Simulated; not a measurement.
Starting geometry of a relaxation: [Zn(OH)]+ (intended: SMILES [OH][Zn+]), bond Zn1-O2 stretched by 1.4 A.

```xyz
3

Zn    -1.5509    -0.9764    -1.2814
O      0.7253     0.0012     0.5570
H      0.8255     0.9752     0.7244
```
Charge +1, spin multiplicity 1.

Level of theory: frozen-core CCSD(T)/def2-TZVP, restricted.

Convergence was not reached. Cause: geometry relaxation stalled after 71 steps at max|allowed force component| = 2.07e2 eV/Å: a line search along the steepest descent rejected every trial down to a displacement of 9.8e-6 Å, where the energy changed by +1.09e1 eV against the -4.68e-3 eV the forces predict: the energy disagrees with the forces at that scale, which further steps cannot mend.

It made 71 energy evaluations.
